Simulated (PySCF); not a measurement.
Ga2(mu-H)2(Me)4 (C₄H₁₄Ga₂), SMILES [CH3][GaH][CH3].[CH3][GaH][CH3] (of the two monomers; the molecule is their bridged dimer), neutral, multiplicity 1.

The structure is a stationary point at B3LYP-D3(BJ)/def2-SVP. The isomer is the one that the SMILES or the coordinates give; other isomers of the formula were not compared.

All values below come from PBE/def2-SVP run with PySCF.

Gas-phase values at a fixed geometry.

| Item | Result |
|---|---|
| total energy | -4009.13030 hartree |
| point group | D2h |
| highest occupied level | -6.34 eV |
| lowest empty level | -0.78 eV |
| orbital gap | 5.56 eV |
| dipole moment | 0.00 D |
| quadrupole, principal values (traceless, Buckingham form, about the centre of nuclear charge) | -2.79, 0.92, 1.87 D·Å |
| mean static polarisability | 105.3 bohr³ (15.60 Å³) |
| polarisability, principal values | 77.5, 112.0, 126.3 bohr³ |
